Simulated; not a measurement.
A set of 12 reactions (hydrogenolysis), with CCSD(T)/CBS values in kJ/mol:

```json
{"reaction": "`C=C1CC1(C)O` + H₂ → `C=C1CC1C` + H₂O", "ΔE": "-98.8"}
{"reaction": "`O[CH](Cl)[Zn][F]` + H₂ → `O[CH2][Zn][F]` + HCl", "ΔE": "-62.5"}
{"reaction": "`[NH2][InH][CH2][SeH]` + H₂ → `[NH2][InH2]` + `C[SeH]`", "ΔE": "-29.0"}
{"reaction": "`C=C=[C](C)[GaH2]` + H₂ → `[GaH3]` + `C=C=CC`", "ΔE": "2.8"}
{"reaction": "`[CH3][Al]([NH2])[CH2]F` + H₂ → `[CH3][Al]([CH3])[NH2]` + H–F", "ΔE": "-142.1"}
{"reaction": "`[CH3][SnH]([F])[SiH3]` + H₂ → `[CH3][SnH2][F]` + SiH₄", "ΔE": "9.9"}
{"reaction": "`CC(S)[SiH2]F` + H₂ → `CCS` + `F[SiH3]`", "ΔE": "-13.4"}
{"reaction": "`N/C=C(\\F)[SiH3]` + H₂ → `C=C(F)[SiH3]` + NH₃", "ΔE": "-62.4"}
{"reaction": "`OC(O)(Cl)[SiH2]Cl` + H₂ → `OC(Cl)[SiH2]Cl` + H₂O", "ΔE": "-71.8"}
{"reaction": "`OC[SiH]1CO1` + H₂ → `C[SiH]1CO1` + H₂O", "ΔE": "-146.2"}
{"reaction": "`N/C=C(\\F)[SiH3]` + H₂ → `N/C=C/[SiH3]` + H–F", "ΔE": "-110.7"}
{"reaction": "`CO/C=C/[SiH3]` + H₂ → `C=C[SiH3]` + CH₃OH", "ΔE": "-49.0"}
```

Gas-phase electronic energies from the program, PBE0-D4/def2-TZVP geometries. CCSD(T)/CBS adds triple-zeta CCSD(T) − MP2 to the extrapolated MP2 energy (def2 sets, frozen cores). This one scheme is used for every species. Double bonds are as drawn, so ΔE can hold a change between cis and trans. Functionals use def2-TZVPP. Elements past krypton have def2 core potentials. For Ga, In, Se, Sn outer-core shells are correlated without core-valence functions, which leaves a few kJ/mol of doubt a bond. Scalar relativity is left out up to krypton. One conformer a species, not always the lowest.

Give the mean, mean absolute and largest difference (level minus CCSD(T)/CBS, kJ/mol) for: PBE-D4, r2SCAN-D4, PBE0-D4, ωB97X-V, ωB97M-V, B2PLYP, PBE, PBE0, HF/def2-TZVPP, CCSD/def2-TZVPP, HF/def2-QZVPP, MP2/def2-QZVPP, HF/CBS(def2), MP2/CBS(def2). (Estimate.)

Computed: 
| level | mean | mean absolute | largest |
| --- | --- | --- | --- |
| PBE-D4 | 10.1 | 11.4 | 17.9 |
| r2SCAN-D4 | 7.8 | 9.6 | 16.7 |
| PBE0-D4 | 2.9 | 6.0 | -12.6 |
| ωB97X-V | 2.8 | 9.2 | -15.5 |
| ωB97M-V | 2.2 | 7.1 | -13.1 |
| B2PLYP | -1.6 | 6.0 | -14.9 |
| PBE | 5.3 | 9.5 | 16.6 |
| PBE0 | -1.3 | 6.1 | -19.3 |
| HF/def2-TZVPP | -18.6 | 19.6 | -43.4 |
| CCSD/def2-TZVPP | -6.0 | 6.0 | -13.1 |
| HF/def2-QZVPP | -18.9 | 19.9 | -43.4 |
| MP2/def2-QZVPP | 1.8 | 4.9 | 10.9 |
| HF/CBS(def2) | -19.0 | 20.0 | -43.4 |
| MP2/CBS(def2) | 2.3 | 6.0 | 12.8 |

The largest T1 diagnostic in the set is 0.016, for `[NH2][InH2]` (customary mark 0.02).

CCSD(T)/CBS is a level of theory with its own doubt, and the functionals carry their triple-zeta basis error, so these figures describe this set and don't rank the functionals.

Wall-clock times of runs on species here (2 to 14 atoms): PBE-D4/def2-TZVPP single point (33 runs), 0.1 to 3.7 s each on 2 to 4 threads; r2SCAN-D4/def2-TZVPP single point (33 runs), 0.2 to 8 s each on 2 to 4 threads; B97M-V/def2-TZVPP single point (32 runs), 0.15 to 13 s each on 2 to 4 threads; CCSD(T)/def2-QZVPP single point (9 runs), 0.15 to 87 s each on 2 threads; MP2/def2-QZVPP single point (22 runs), 7.5 to 36 s each on 2 to 4 threads; PBE0-D4/def2-TZVP vibrational analysis (32 runs), 0.15 s to 4.2 min each on 2 to 4 threads. They ran on various AMD EPYC, Arm Neoverse and Intel Xeon processors (where recorded). Some hosts were shared with other jobs. The program was a development build.
